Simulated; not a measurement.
Reactions of F$_{2}$H$_{2}$MoN$_{2}$, SMILES `[NH]=[Mo](=[NH])([F])[F]`.

Isolated molecules relaxed with PBE0-D4/def2-TZVP; ΔE leaves out vibrations. CBS: MP2 limit from def2 TZ/QZ plus the TZ coupled-cluster correction, frozen cores. This one scheme is used for every species. DFT in def2-TZVPP. Elements past krypton have def2 core potentials. For Ge, Mo outer-core shells are correlated without core-valence functions, which leaves a few kJ/mol of doubt a bond. Scalar relativity is left out up to krypton. One conformer a species, not always the lowest.

| reaction | ωB97M-V (eV) | MP2/CBS(def2) (eV) | PBE0-D4 (eV) | CCSD(T)/CBS(def2) (eV) |
| --- | --- | --- | --- | --- |
| `[NH]=[Mo](=[NH])([F])[F]` + `C[CH2][GeH2][Cl]` → `[CH3][Mo](=[NH])(=[NH])[F]` + `F[CH2][GeH2][Cl]` | 1.93 | 2.01 | 1.93 | 1.92 |
| `[NH]=[Mo](=[NH])([F])[F]` + CH₄ → `[CH3][Mo](=[NH])(=[NH])[F]` + H–F | 1.34 | 1.16 | 1.30 | 1.18 |
| `[NH]=[Mo](=[NH])([F])[F]` + NH₃ → `[NH]=[Mo](=[NH])([NH2])[F]` + H–F | 0.56 | 0.39 | 0.51 | 0.43 |
| `[NH]=[Mo](=[NH])([F])[F]` + H₂O → `[NH]=[Mo](=[NH])([OH])[F]` + H–F | 0.32 | 0.23 | 0.29 | 0.26 |
| `[NH]=[Mo](=[NH])([F])[F]` + HCl → `[NH]=[Mo](=[NH])([F])[Cl]` + H–F | -0.07 | -0.44 | -0.15 | -0.24 |

Largest T1 diagnostic: 0.022, for `[NH]=[Mo](=[NH])([OH])[F]`.

Wall-clock times of runs on species here (2 to 11 atoms): PBE0-D4/def2-TZVPP single point (12 runs), 0.15 to 3.2 s each; CCSD(T)/def2-TZVPP single point (12 runs), 0.25 s to 6.2 min each. They ran on 2 to 4 threads of various AMD EPYC, Arm Neoverse and Intel Xeon processors (where recorded). Some hosts were shared with other jobs. The program was a development build.
